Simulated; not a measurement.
Species: the bohrium ion Bh2+. Configuration: [Hg] 5f14 6p5 6d4 7s1 7p1 (not the ground configuration).

Calculated with a radial shooting solver on a logarithmic mesh with Libxc functionals: Dirac Kohn-Sham, PBEsol, spin-unpolarised, spherical densities, finite nucleus; open shells fill j = l - 1/2 first; Fermi nuclear charge, rms radius 5.97 fm (estimated from 0.836 A^(1/3) + 0.57 fm).

Energy parts (eV):
total: -1136913.56
kinetic: 1546642.09
electron-nucleus: -3076026.38
Hartree: 409620.62
exchange-correlation: -17149.90

Orbitals (lengths in bohr, moments of r in powers of bohr; r(90%) holds 90 % of the orbital's charge):
| orbital | occ. | eigenvalue (eV) | r(90%) | small-component weight |
|---|---|---|---|---|
| 1s1/2 | 2 | -169219.1 | 0.0202 | 1.83e-01 |
| 2s1/2 | 2 | -33646.78 | 0.0706 | 4.47e-02 |
| 2p1/2 | 2 | -32709.63 | 0.0600 | 4.52e-02 |
| 2p3/2 | 4 | -24323.51 | 0.0767 | 3.52e-02 |
| 3s1/2 | 2 | -8907.325 | 0.172 | 1.56e-02 |
| 3p1/2 | 2 | -8456.163 | 0.164 | 1.57e-02 |
| 3p3/2 | 4 | -6450.136 | 0.195 | 1.27e-02 |
| 3d3/2 | 4 | -5741.472 | 0.173 | 1.26e-02 |
| 3d5/2 | 6 | -5379.233 | 0.181 | 1.20e-02 |
| 4s1/2 | 2 | -2486.944 | 0.357 | 6.00e-03 |
| 4p1/2 | 2 | -2270.101 | 0.355 | 5.92e-03 |
| 4p3/2 | 4 | -1709.279 | 0.412 | 4.78e-03 |
| 4d3/2 | 4 | -1369.687 | 0.411 | 4.56e-03 |
| 4d5/2 | 6 | -1274.842 | 0.426 | 4.31e-03 |
| 4f5/2 | 6 | -827.7775 | 0.412 | 3.97e-03 |
| 4f7/2 | 8 | -800.4345 | 0.419 | 3.86e-03 |
| 5s1/2 | 2 | -626.9052 | 0.700 | 2.20e-03 |
| 5p1/2 | 2 | -532.8142 | 0.721 | 2.09e-03 |
| 5p3/2 | 4 | -378.3361 | 0.840 | 1.64e-03 |
| 5d3/2 | 4 | -240.9758 | 0.917 | 1.40e-03 |
| 5d5/2 | 6 | -218.5995 | 0.956 | 1.31e-03 |
| 6s1/2 | 2 | -119.7710 | 1.49 | 5.93e-04 |
| 6p1/2 | 2 | -88.4823 | 1.62 | 5.04e-04 |
| 5f5/2 | 6 | -61.1446 | 1.25 | 8.61e-04 |
| 6p3/2 | 3 | -60.0678 | 1.98 | 3.45e-04 |
| 5f7/2 | 8 | -57.0298 | 1.29 | 8.23e-04 |
| 6d3/2 | 4 | -25.5632 | 2.75 | 1.87e-04 |
| 7s1/2 | 1 | -24.5229 | 3.57 | 1.06e-04 |
| 6d5/2 | 0 | -23.3708 | 2.91 | 1.66e-04 |
| 7p1/2 | 1 | -17.5922 | 4.19 | 7.76e-05 |
| 7p3/2 | 0 | -13.8611 | 4.99 | 5.66e-05 |
| 7d3/2 | 0 | -7.2467 | 7.38 | 2.92e-05 |

The highest occupied level is 7p1/2 at -17.592 eV. The configuration is held as typed, so some empty levels lie below it. Summed over all electrons, <r^2> = 65.84 bohr^2, which gives a Langevin (diamagnetic) susceptibility term of -52.1 x 10^-6 cm^3/mol. The density falls to 0.001 e/bohr^3 at r = 4.25 bohr.

The run behind this took 0.3 s (wall time) on one thread (processor not recorded).
